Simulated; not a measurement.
Relaxation of a periodic cell of 30 atoms, H20CO9 (packed as 8 H2O + 1 CH3OH, density as packed 0.95 g/cm³ with natural masses), to a largest force component of 0.3 eV/Å in at most 15 steps.

Computed with an electronic-structure code, DFT PBE-D3(BJ), scalar-relativistic, plane waves, PAW. Settings: accuracy low, cutoff 420 eV, k mesh 1x1x1, fermi-dirac smearing 0.05 eV, no spin polarisation.

```xyz
30
Lattice="6.7460 0.0000 0.0000 0.0000 6.7460 0.0000 0.0000 0.0000 6.7460" Properties=species:S:1:pos:R:3:forces:R:3
O 1.565 6.474 4.493 0.43 0.03 0.18
H 2.120 6.065 3.813 -0.15 -0.29 -0.07
H 0.828 6.858 3.996 -0.32 -0.05 -0.03
O 5.671 6.360 2.654 1.29 -0.28 1.42
H 5.667 6.164 1.705 -0.07 0.17 0.23
H 5.047 7.096 2.743 0.06 0.13 -0.36
O 5.609 4.290 5.041 0.29 0.05 0.17
H 5.703 5.175 5.422 0.12 -0.01 -0.15
H 4.949 3.861 5.606 -0.20 -0.25 -0.07
O 1.164 3.229 2.995 -1.33 0.97 -0.18
H 1.319 3.553 3.894 -0.09 0.05 -0.11
H 1.881 3.624 2.477 0.04 -0.28 0.40
O 1.091 0.867 1.348 0.39 -0.11 -0.74
H 0.652 0.537 2.145 -0.45 0.11 0.02
H 0.372 1.256 0.828 0.03 0.05 0.07
O 4.596 1.012 5.417 0.26 0.24 -0.46
H 4.982 0.315 5.968 -0.05 0.03 0.18
H 4.280 0.542 4.632 0.11 0.11 0.05
O 2.542 3.800 6.265 -0.79 -1.88 -0.65
H 2.473 3.731 7.228 -0.22 -0.29 -0.20
H 1.623 3.869 5.968 -0.27 -0.05 -0.01
O 3.212 2.000 3.007 1.72 -0.26 0.07
H 3.410 1.754 2.091 -0.12 -0.27 0.10
H 3.047 1.153 3.447 -0.59 0.14 0.01
C 3.485 5.574 0.784 0.47 0.64 -0.07
O 4.108 6.841 0.958 -0.66 0.49 0.12
H 4.092 4.857 1.336 0.24 -0.25 0.23
H 3.580 7.493 0.472 -0.18 -0.11 -0.54
H 2.466 5.553 1.190 -0.17 0.34 -0.02
H 3.453 5.266 -0.268 0.19 0.82 0.41
```

**Question.** Where does it end, and by what steps?

**Answer.** The run ended unconverged. Limits of this set-up: coarse k mesh, low accuracy level. After 14 steps the energy has fallen by 5.085 eV; O19 moved furthest, 1.42 Å.

| step | energy less start (eV) | largest force component (eV/Å) | accepted |
| --- | --- | --- | --- |
| 0 | 0.0000 | 1.883 | yes |
| 1 | -1.2396 | 1.603 | yes |
| 2 | -1.8436 | 2.386 | yes |
| 3 | -2.4062 | 2.847 | yes |
| 4 | -2.8817 | 2.090 | yes |
| 5 | -3.3003 | 1.569 | yes |
| 6 | -3.6243 | 0.937 | yes |
| 7 | -3.8966 | 0.829 | yes |
| 8 | -4.1259 | 0.705 | yes |
| 9 | -4.3415 | 0.820 | yes |
| 10 | -4.5271 | 0.616 | yes |
| 11 | -4.6800 | 0.787 | yes |
| 12 | -4.7743 | 1.852 | yes |
| 13 | -4.9570 | 0.971 | yes |
| 14 | -5.0853 | 0.476 | yes |

```xyz
30
Lattice="6.7460 0.0000 0.0000 0.0000 6.7460 0.0000 0.0000 0.0000 6.7460" Properties=species:S:1:pos:R:3
O 1.925 6.362 4.231
H 1.992 5.499 3.753
H 0.969 6.550 4.224
O 5.818 6.409 3.276
H 5.421 5.891 2.554
H 5.131 7.074 3.503
O 6.554 3.959 4.826
H 6.061 4.785 4.660
H 5.894 3.238 5.061
O 1.731 3.880 2.861
H 0.974 3.755 3.490
H 2.326 3.112 3.039
O 0.825 0.586 1.006
H 0.291 0.520 1.835
H 0.742 1.535 0.724
O 5.032 1.865 5.294
H 4.567 1.460 6.067
H 4.360 1.875 4.573
O 1.491 3.051 6.858
H 1.479 3.544 7.711
H 0.968 3.597 6.222
O 3.373 1.542 3.148
H 3.534 1.275 2.209
H 2.749 0.830 3.502
C 3.624 5.826 0.504
O 3.595 7.274 0.539
H 4.667 5.499 0.701
H 2.634 7.504 0.499
H 2.941 5.411 1.269
H 3.320 5.459 -0.485
```

Time of the run: 21 s on 1 thread of Intel(R) Xeon(R) Platinum 8488C (Sapphire Rapids) (shared host), peak memory 0.44 GiB.
